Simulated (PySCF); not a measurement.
**Finite-field polarisability of Sb²⁺ (antimony, charge +2)**

[Kr] 4d10 5s2 5p1, 2P determinant. All numbers are calculated (PySCF 2.14, a scalar-relativistic core potential, in aug-cc-pVTZ-PP with ECP28MDF (6s5p4d2f, 55 functions)). Frozen: 4s2 4p6 4d10. Energy changes in a uniform field (μhartree):

| axis | F (au) | HF | MP2 | CCSD | CCSD(T) |
| --- | --- | --- | --- | --- | --- |
| x | 0.0034 | -97.793 | -96.149 | -95.597 | -95.565 |
| x | 0.0068 | -391.207 | -384.631 | -382.423 | -382.295 |
| y | 0.0034 | -97.581 | -96.405 | -96.181 | -96.186 |
| y | 0.0068 | -390.449 | -385.747 | -384.850 | -384.868 |

By symmetry the remaining axis equals x.

Problem. Derive α along x at CCSD(T) from the two fields.

Solution. With ΔE = −αF²/2 − γF⁴/24, α = −(16 ΔE(F) − ΔE(2F))/(6F²) = 16.53 bohr³.

Problem. And the mean polarisability at each level?

Solution. The components xx, yy, zz at CCSD(T) are 16.53, 16.64, 16.53, the third axis being equal by symmetry to one of the two computed. Means: HF 16.91, MP2 16.65, CCSD 16.57, CCSD(T) 16.57 bohr³.
